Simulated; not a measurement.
A set of 12 reactions (redistribution), with CCSD(T)/CBS values in kJ/mol:

```json
{"reaction": "`FC(F)(F)C[O][Hf]([F])([F])[F]` + `[OH][Ti]([F])([F])[F]` → `[OH][Hf]([F])([F])[F]` + `FC(F)(F)C[O][Ti]([F])([F])[F]`", "ΔE": "-4.6"}
{"reaction": "`OB[O][SnH3]` + `B/C=N/C` → `B/C=N\\BO` + `C[O][SnH3]`", "ΔE": "130.0"}
{"reaction": "`[NH2][AlH][CH2][GeH3]` + `C=[CH][AlH2]` → `C=[CH][AlH][NH2]` + `[AlH2][CH2][GeH3]`", "ΔE": "5.0"}
{"reaction": "`F[SiH2]OBS` + `[CH3][Al]([CH3])[Cl]` → `[CH3][Al]([Cl])[BH]S` + `CO[SiH2]F`", "ΔE": "233.4"}
{"reaction": "`C=CB[SeH]` + `FB[SiH2][SiH3]` → `C=CB[SiH2][SiH3]` + `FB[SeH]`", "ΔE": "6.1"}
{"reaction": "`CO[B]([AlH2])[SiH3]` + `C[SiH](S)[SiH2]Cl` → `C[SiH](S)[SiH2][AlH2]` + `COB([SiH3])Cl`", "ΔE": "-100.4"}
{"reaction": "`C=C[SiH2][SiH3]` + `[NH2][SnH]([F])[Cl]` → `C=C[SiH2]N` + `[F][SnH]([SiH3])[Cl]`", "ΔE": "-72.3"}
{"reaction": "`F[SiH]([SiH3])Cl` + `[PH2][GeH2][SH]` → `F[SiH]([SiH3])P` + `[SH][GeH2][Cl]`", "ΔE": "35.2"}
{"reaction": "`N[SiH2][SiH2]CO` + `C#C[Se][SiH3]` → `C#C[SiH2]CO` + `N[SiH2][Se][SiH3]`", "ΔE": "-170.3"}
{"reaction": "`NBO[SiH2]F` + `F[SiH](F)Br` → `NBBr` + `F[SiH2]O[SiH](F)F`", "ΔE": "-8.0"}
{"reaction": "`O=C=N[Si](F)(F)F` + `BCS` → `F[Si](F)(F)CS` + `BN=C=O`", "ΔE": "-11.6"}
{"reaction": "`C[N](C)[AlH][NH2]` + `[AlH2][SiH]([SiH3])Cl` → `[NH2][AlH][SiH]([SiH3])Cl` + `C[N](C)[AlH2]`", "ΔE": "-17.9"}
```

Program: an electronic-structure code. Geometries: PBE0-D4/def2-TZVP. ΔE: electronic, gas phase. CCSD(T)/CBS is the MP2 limit (def2-TZVPP, def2-QZVPP) plus CCSD(T) − MP2 in def2-TZVPP, frozen cores. This one scheme is used for every species. Double bonds are as drawn, so ΔE can hold a change between cis and trans. Functionals use def2-TZVPP. B3LYP here is the variant with VWN-RPA as its local correlation; programs differ in this. Elements past krypton have def2 core potentials. For Br, Ge, Hf, Se, Sn, Ti outer-core shells are correlated without core-valence functions, which leaves a few kJ/mol of doubt a bond. Scalar relativity is left out up to krypton. One conformer a species, not always the lowest. Close contacts that the SMILES don't draw, and that count in the energies: N···B 1.92 Å in `B/C=N\BO`; Al···S 2.52 Å in `C[SiH](S)[SiH2][AlH2]`.

Problem. Give the mean, mean absolute and largest difference (level minus CCSD(T)/CBS, kJ/mol) for: PBE-D4, ωB97X-V, ωB97M-V, PBE, r2SCAN, PBE0, B3LYP, HF/def2-TZVPP, MP2/def2-TZVPP, SCS-MP2/def2-TZVPP, MP2/def2-QZVPP, SCS-MP2/def2-QZVPP, MP2/CBS(def2), CCSD/CBS(def2). (Estimate.)

Solution. The calculation gave: 
```
             level  mean  mean absolute  largest
            PBE-D4  -2.6            9.1    -24.6
           ωB97X-V   0.5            2.5      9.4
           ωB97M-V  -0.5            2.8     -6.5
               PBE  -1.8            9.1     24.4
            r2SCAN  -1.4            4.2    -14.2
              PBE0  -1.0            5.3     15.5
             B3LYP   1.3            4.4     13.9
     HF/def2-TZVPP   5.6            9.7     35.8
    MP2/def2-TZVPP  -0.5            2.9      9.5
SCS-MP2/def2-TZVPP   0.7            1.5     -3.5
    MP2/def2-QZVPP  -0.6            3.1     11.2
SCS-MP2/def2-QZVPP   0.7            1.9      5.0
     MP2/CBS(def2)  -0.8            3.4     12.0
    CCSD/CBS(def2)   1.2            2.1      6.1
```

The largest T1 diagnostic in the set is 0.023, for `[OH][Ti]([F])([F])[F]` (customary mark 0.02).

CCSD(T)/CBS is a level of theory with its own doubt, and the functionals carry their triple-zeta basis error, so these figures describe this set and don't rank the functionals.

Wall-clock times of runs on species here (5 to 14 atoms): PBE-D4/def2-TZVPP single point (48 runs), 1.2 to 6 s each on 2 to 4 threads, plus one NVIDIA H100 GPU for 2 of the runs; wB97X-V/def2-TZVPP single point (48 runs), 3.4 to 18 s each on 2 to 4 threads, plus one NVIDIA H100 GPU for 2 of the runs; wB97M-V/def2-TZVPP single point (48 runs), 4.3 to 27 s each on 2 to 4 threads, plus one NVIDIA H100 GPU for 2 of the runs; CCSD(T)/def2-QZVPP single point, 17 s on one NVIDIA H100 GPU, with 2 threads; PBE0-D4/def2-TZVP relaxation (48 runs), 7.5 s to 3.1 min each on 2 to 4 threads, plus one NVIDIA H100 GPU for 2 of the runs; PBE0-D4/def2-TZVP vibrational analysis (36 runs), 41 s to 5.3 min each on 2 to 4 threads, plus one NVIDIA H100 GPU for 2 of the runs. They ran on various AMD EPYC, Arm Neoverse and Intel Xeon processors (where recorded). Some hosts and some GPUs were shared, and the program was a development build.
